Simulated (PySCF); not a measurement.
Highest harmonic wavenumber (cm⁻¹) of eight silicon and germanium compounds: PBE-D3(BJ) beside B3LYP-D3(BJ), computed with PySCF for isolated molecules in the bases named; differences from unrounded values. The eight are the first of their class met in an unordered collection, after screening for sound electronic states; none was chosen by its value. Each level has its own optimised geometry.

```csv
molecule,basis,B3LYP-D3(BJ),PBE-D3(BJ),difference
"C₃H₈OSi₂, SMILES [SiH3][C@H]1OC=C[SiH2]1",def2-SVP,3229,3172,-57
"CH8N2Si3, SMILES N[Si@@H]1N=C([SiH3])[SiH2]1",def2-SVP,3670,…,…
"Ge(F)(Cl)2(Me) (CH₃Cl₂FGe), SMILES [Cl][Ge]([F])([Cl])[CH3]",def2-SVP,3169,…,…
"ClH6NSi2, SMILES N[SiH2][SiH2]Cl",def2-SVP,3640,…,…
"C2H5FO2Si, SMILES O=CO[Si@H](C)F",def2-SVP,3143,3097,-45
"Ge(AsH2)(F)3 (AsF₃GeH₂), SMILES [F][Ge]([F])([F])[AsH2]",def2-SVP,2196,2146,-50
"CH10O2Si3, SMILES C[Si@H](O)O[SiH2][SiH3]",def2-SVP,3870,3756,-114
"CH8Cl2Si3, SMILES [SiH3]C[Si]([SiH3])(Cl)Cl",def2-SVP,3098,3051,-47
```

### Question
Some entries are withheld; supply them. (The exact figures need the calculation; the answer reports its results.)

### Answer

- Ge(F)(Cl)2(Me) (CH₃Cl₂FGe), SMILES [Cl][Ge]([F])([Cl])[CH3], PBE-D3(BJ): 3120
- Ge(F)(Cl)2(Me) (CH₃Cl₂FGe), SMILES [Cl][Ge]([F])([Cl])[CH3], difference: -49
- CH8N2Si3, SMILES N[Si@@H]1N=C([SiH3])[SiH2]1, PBE-D3(BJ): 3601
- CH8N2Si3, SMILES N[Si@@H]1N=C([SiH3])[SiH2]1, difference: -69
- ClH6NSi2, SMILES N[SiH2][SiH2]Cl, PBE-D3(BJ): 3551
- ClH6NSi2, SMILES N[SiH2][SiH2]Cl, difference: -89

PBE-D3(BJ) lies below B3LYP-D3(BJ) in 8 and above it in 0 of the eight; the mean signed difference is -65 and the largest -114 cm⁻¹.
